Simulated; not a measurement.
Consider the ligand exchange at the Al–Cl bond: `[SH][Al]([Cl])[Br]` + CH₃OH → `C[O][Al]([SH])[Br]` + HCl.

Computed with an electronic-structure code on PBE0-D4/def2-TZVP structures; ΔE is electronic, products minus reactants. CCSD(T)/CBS adds triple-zeta CCSD(T) − MP2 to the extrapolated MP2 energy (def2 sets, frozen cores). This one scheme is used for every species. Functionals use def2-TZVPP. B3LYP here is the variant with VWN-RPA as its local correlation; programs differ in this. HSE06 is defined as in plane-wave codes. For Br outer-core shells are correlated without core-valence functions, which leaves a few kJ/mol of doubt a bond. Scalar relativity is left out up to krypton. Each species was taken in one conformer, which may not be the lowest.

`[SH][Al]([Cl])[Br]`:

Cartesian coordinates in Å:
```
S 1.176 0.690 -1.081
Al -0.023 -0.391 0.352
Cl 0.847 -1.970 1.385
Br -2.158 0.158 0.734
H 0.157 1.513 -1.391
```

CH₃OH:

```xyz
6

C     0.033   -0.195   -0.297
O    -0.604    0.639    0.644
H    -0.689   -0.390   -1.090
H     0.334   -1.157    0.134
H     0.914    0.280   -0.746
H     0.013    0.823    1.355
```

`C[O][Al]([SH])[Br]`:

Cartesian coordinates in Å:
```
C -0.763 0.480 -1.347
O -0.239 -0.305 -0.311
Al 0.658 -0.029 1.072
S 1.204 -1.693 2.340
Br 1.301 2.050 1.629
H -1.851 0.366 -1.383
H -0.532 1.543 -1.220
H -0.353 0.150 -2.306
H 0.575 -2.561 1.526
```

HCl:

Cartesian coordinates in Å:
```
Cl 0.196 0.533 0.295
H -0.196 -0.533 -0.295
```

Question: Is it downhill or uphill in electronic energy at CCSD(T)/CBS, and by how much? (Best estimate.)

Answer: the program gave: Uphill: ΔE = +5.9 kcal/mol.

Question: What do these levels give: LDA (SPW92), r2SCAN-D4, PBE0-D4, HSE06-D4, ωB97X-V, B2PLYP, PBE-QIDH, BLYP, B3LYP, r2SCANh, HF/def2-TZVPP, MP2/CBS(def2)? (Estimate.)

Answer: Computed: LDA (SPW92) 5.0, r2SCAN-D4 6.0, PBE0-D4 7.0, HSE06-D4 7.1, ωB97X-V 5.6, B2PLYP 5.1, PBE-QIDH 6.7, BLYP 5.0, B3LYP 5.3, r2SCANh 6.4, HF/def2-TZVPP 6.3, MP2/CBS(def2) 6.4 kcal/mol.

Largest T1 diagnostic among the species: 0.010.

In def2-TZVPP, CCSD(T) changes the Hartree–Fock value by −1.5 kcal/mol (the triples alone add +0.0 kcal/mol) and MP2 changes it by −1.1 kcal/mol. Leaving LDA and LC-ωPBE aside and taking each functional with its dispersion term where it has one, the values, not all of them listed here, spread over 3.0 kcal/mol, from CAM-B3LYP-D4 to HSE06-D4. LDA lies −1.8 kcal/mol from PBE without D4.

Wall times of runs on species here (2 to 9 atoms): PBE0-D4/def2-TZVPP single point (4 runs), 0.2 to 8.6 s each; B3LYP-D4/def2-TZVPP single point (4 runs), 0.25 to 11 s each; r2SCAN-D4/def2-TZVPP single point (4 runs), 0.6 to 10 s each; HSE06-D4/def2-TZVPP single point (2 runs), 3.6 to 9 s each; PBE0-D4/def2-TZVP relaxation (4 runs), 0.65 s to 2 min each; PBE0-D4/def2-TZVP vibrational analysis (4 runs), 1.5 s to 3.2 min each. They ran on 2 to 4 threads (processor not recorded). The program was a development build.
